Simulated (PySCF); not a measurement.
# Electronic structure of Np(78+) (neptunium, charge +78) at the UHF level

Configuration: [Ne] 3s2 3p3, high-spin 4S determinant. Calculation: PySCF 2.14, in an uncontracted even-tempered set (16 s from 28 bohr⁻², ratio 2.5; 13 p from 37 bohr⁻², ratio 2.5; 4 d from 140 bohr⁻², ratio 2.7; 4 f from 210 bohr⁻², ratio 2.7); scalar relativity by spin-free X2C-1e.

```
Total energy             : -20698.139385 hartree
One-electron energy      : -22119.2973 hartree
Hartree (Coulomb) energy : 1650.2510 hartree
Exchange energy          : -229.0930 hartree
⟨S²⟩                     : 3.7500
⟨L²⟩                     : 0.000
Sum of ⟨r⟩               : 1.123 bohr
Sum of ⟨r²⟩              : 0.1351 bohr²
```

```tsv
shell	electrons	mean orbital energy (hartree)	rms radius, mean of both spins (bohr)
1s α	1	-4659.35371	0.0150
1s β	1	-4658.16242	0.0150
2s α	1	-1089.57804	0.0601
2s β	1	-1088.84329	0.0601
2p α	3	-953.50819	0.0566
2p β	3	-952.06031	0.0566
3s α	1	-437.75584	0.146
3s β	1	-433.54204	0.146
3p α	3	-397.68020	0.148
```

Spin-orbit coupling, which splits the p, d and f shells strongly at this Z, is absent. Spin-orbit coupling is strong in this species (close to jj coupling), so the high-spin LS determinant is a model state, not a physical level.

Densities and radii are taken from the X2C orbitals without a picture-change correction, which distorts them close to the nucleus.

Spin-orbit constants ζ (cm⁻¹) from the X2C one-electron operator on these orbitals: bare nucleus, nucleus screened by l(l+1)(2l+1)/3 electrons, and screened by the Breit-Pauli mean field of the electrons.

```csv
shell,bare,screened nucleus,mean field
2p,19610000,19190000,19080000
3p,5326000,5212000,5192000
```
